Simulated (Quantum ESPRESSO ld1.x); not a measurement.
Species: Pa12+. Configuration: [Xe] 4f14 5d10 6s1 (the NIST ground configuration).

All-electron calculation, scalar-relativistic Kohn-Sham, LDA (Slater exchange, VWN5 correlation), spin-polarised, spherical densities, point nucleus; open shells are filled with parallel spins first. Program: ld1.x of Quantum ESPRESSO 7.5.

Energy parts (eV):
total: -738972.4
kinetic: 866160.4
electron-nucleus: -1854281.8
Hartree: 261198.3
exchange-correlation: -12049.3

Orbitals (lengths in bohr, moments of r in powers of bohr; r(max) is where P^2 peaks):
| orbital | occ. | eigenvalue (eV) | r(max) | <r^2> |
|---|---|---|---|---|
| 1s up | 1 | -113153 | 0.0083 | 0.0002697 |
| 1s down | 1 | -113153 | 0.0083 | 0.0002697 |
| 2s up | 1 | -21216.5 | 0.049 | 0.004037 |
| 2s down | 1 | -21216.5 | 0.049 | 0.004037 |
| 2p up | 3 | -17718.0 | 0.042 | 0.003593 |
| 2p down | 3 | -17718.0 | 0.042 | 0.003593 |
| 3s up | 1 | -5470.70 | 0.139 | 0.02587 |
| 3s down | 1 | -5470.64 | 0.139 | 0.02587 |
| 3p up | 3 | -4497.37 | 0.141 | 0.02764 |
| 3p down | 3 | -4497.31 | 0.141 | 0.02764 |
| 3d up | 5 | -3640.18 | 0.116 | 0.02299 |
| 3d down | 5 | -3640.12 | 0.116 | 0.02299 |
| 4s up | 1 | -1516.14 | 0.309 | 0.1198 |
| 4s down | 1 | -1516.05 | 0.309 | 0.1198 |
| 4p up | 3 | -1197.95 | 0.329 | 0.1396 |
| 4p down | 3 | -1197.86 | 0.329 | 0.1396 |
| 4d up | 5 | -873.679 | 0.335 | 0.1525 |
| 4d down | 5 | -873.576 | 0.335 | 0.1524 |
| 4f up | 7 | -528.110 | 0.290 | 0.1530 |
| 4f down | 7 | -528.006 | 0.290 | 0.1530 |
| 5s up | 1 | -470.090 | 0.645 | 0.5119 |
| 5s down | 1 | -469.875 | 0.645 | 0.5115 |
| 5p up | 3 | -370.845 | 0.715 | 0.6441 |
| 5p down | 3 | -370.549 | 0.715 | 0.6427 |
| 5d up | 5 | -264.412 | 0.807 | 0.8634 |
| 5d down | 5 | -263.900 | 0.807 | 0.8589 |
| 6s up | 1 | -201.044 | 1.29 | 1.960 |
| 6s down | 0 | -199.522 | 1.29 | 1.955 |
| 6p up | 0 | -168.572 | 1.46 | 2.479 |
| 6p down | 0 | -166.977 | 1.46 | 2.484 |
| 7s up | 0 | -112.440 | 2.30 | 5.593 |
| 7s down | 0 | -111.728 | 2.30 | 5.652 |

The highest occupied level is 6s up at -201.04 eV. Summed over all electrons, <r^2> = 20.68 bohr^2, which gives a Langevin (diamagnetic) susceptibility term of -16.4 x 10^-6 cm^3/mol. The density falls to 0.001 e/bohr^3 at r = 2.33 bohr. For comparison, the ionisation energy in NIST's Atomic Spectra Database is 203 eV (theoretical). In exact Kohn-Sham theory the highest level is minus the ionisation energy, but local and semilocal functionals leave it too shallow, through self-interaction and a potential that decays too fast; potentials with the right tail come closer.

Beside tabulated values, note that scalar-relativistic runs lack spin-orbit coupling.

The calculation behind this took 0.89 s of wall time on one thread (processor not recorded).
